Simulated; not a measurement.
Fm2+, 98 electrons, occupied as [Rn] 5f12.

All-electron calculation, scalar-relativistic Kohn-Sham, PBE, spin-polarised, spherical densities, finite nucleus; open shells are filled with parallel spins first (spin-orbit coupling, left out, can overturn this in heavy ions); Fermi nuclear charge, rms radius 5.89 fm (estimated from 0.836 A^(1/3) + 0.57 fm). Program: a radial shooting solver on a logarithmic mesh with Libxc functionals.

Energy parts (hartree):
total: -34692.0465
kinetic: 42385.9250
electron-nucleus: -89239.8236
Hartree: 12711.9544
exchange-correlation: -550.1024

Orbitals (lengths in bohr, moments of r in powers of bohr; <r^-3> diverges for s and p1/2):
orbital  occ.  eigenvalue (hartree)      <r>  <r^-3>
1s up       1             -5239.497  0.01200       -
1s down     1             -5239.497  0.01200       -
2s up       1             -1012.908  0.05032       -
2s down     1             -1012.907  0.05032       -
2p up       3             -814.3878  0.04811   68330
2p down     3             -814.3874  0.04811   68330
3s up       1             -262.7534   0.1301       -
3s down     1             -262.7431   0.1301       -
3p up       3             -208.6746   0.1364   17130
3p down     3             -208.6635   0.1364   17130
3d up       5             -167.6229   0.1247    1750
3d down     5             -167.6141   0.1246    1750
4s up       1             -70.42265   0.2794       -
4s down     1             -70.41612   0.2794       -
4p up       3             -52.81692   0.3047    4707
4p down     3             -52.81158   0.3047    4707
4d up       5             -37.17594   0.3149   445.5
4d down     5             -37.16992   0.3149   445.4
4f up       7             -21.35914   0.3047   102.8
4f down     7             -21.34935   0.3046   102.8
5s up       1             -16.56598   0.5671       -
5s down     1             -16.53545   0.5667       -
5p up       3             -10.92625   0.6435    1213
5p down     3             -10.88738   0.6431    1216
5d up       5              -5.57824   0.7436   96.32
5d down     5              -5.53347   0.7432   96.56
5f up       7              -0.74385    1.103   11.43
5f down     5              -0.70170    1.115   11.32
6s up       1              -2.75934    1.251       -
6s down     1              -2.72107    1.255       -
6p up       3              -1.46939    1.592   178.5
6p down     3              -1.44298    1.601   175.3

The highest occupied level is 5f down at -19.094 eV. The density falls to 0.001 e/bohr^3 at r = 3.50 bohr. The electron density at the nucleus is 1.368e+07 e/bohr^3 (large components only). For comparison, the ionisation energy in NIST's Atomic Spectra Database is 23.2 eV (semi-empirical). In exact Kohn-Sham theory the highest level is minus the ionisation energy, but local and semilocal functionals leave it too shallow, through self-interaction and a potential that decays too fast; potentials with the right tail come closer. The spin density at the nucleus is -6.64 e/bohr^3 (1s 0.01, 2s -1.44, 3s -10.44, 4s 9.86, 5s -33.34, 6s 28.71). Summed over all electrons, <r^2> = 52.59 bohr^2, which gives a Langevin (diamagnetic) susceptibility term of -41.7 x 10^-6 cm^3/mol.

The run behind this took 0.37 s of wall time on one thread (processor not recorded).
